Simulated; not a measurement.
The numbers below are computed, except where a source is named.
Sb II, 50 electrons, occupied as [Kr] 4d9 5s2 5p3 (not the ground configuration).

Code: a radial shooting solver on a logarithmic mesh with Libxc functionals. Model: Dirac Kohn-Sham, PBEsol, spin-unpolarised, spherical densities, finite nucleus; open shells fill j = l - 1/2 first; Fermi nuclear charge, rms radius 4.6802 fm.

Energy parts (eV):
part                       energy
total                 -176303.851
kinetic                186026.084
electron-nucleus      -427440.563
Hartree                 69657.009
exchange-correlation    -4546.381

Orbitals (lengths in bohr, moments of r in powers of bohr; <r^-3> diverges for s and p1/2; r(max) is where P^2 peaks):
orbital  occ.  eigenvalue (eV)   r(max)      <r^4>  <r^-3>     <r^2>
1s1/2       2        -30284.19  0.01835  3.129e-06       -  0.001095
2s1/2       2        -4621.992   0.1039  0.0005394       -   0.01768
2p1/2       2        -4325.908  0.07985  0.0003465       -   0.01312
2p3/2       4        -4074.307  0.08446  0.0004100    4594   0.01442
3s1/2       2        -919.4800   0.3002    0.02383       -    0.1250
3p1/2       2        -798.4270   0.2865    0.02297       -    0.1197
3p3/2       4        -751.9858   0.2970    0.02619   864.9    0.1281
3d3/2       4        -538.0403   0.2424    0.02198   136.8    0.1092
3d5/2       6        -528.3817   0.2454    0.02290   127.3    0.1117
4s1/2       2        -164.1987   0.7215     0.7261       -    0.7006
4p1/2       2        -123.0294   0.7438     0.9314       -    0.7797
4p3/2       4        -114.2718   0.7680      1.067   163.3    0.8340
4d3/2       4         -48.7621   0.8344      2.392   18.95     1.170
4d5/2       5         -47.4540   0.8432      2.514   17.47     1.198
5s1/2       2         -22.7747    1.821      35.98       -     4.869
5p1/2       2         -14.0004    2.099      75.45       -     6.898
5p3/2       1         -13.1297    2.179      87.61   16.13     7.435

The highest occupied level is 5p3/2 at -13.130 eV. The electron density at the nucleus is 2.087e+05 e/bohr^3. Summed over all electrons, <r^2> = 50.17 bohr^2, which gives a Langevin (diamagnetic) susceptibility term of -39.7 x 10^-6 cm^3/mol.

Timing: the run behind this needed 0.19 s of wall time on one thread (processor not recorded).
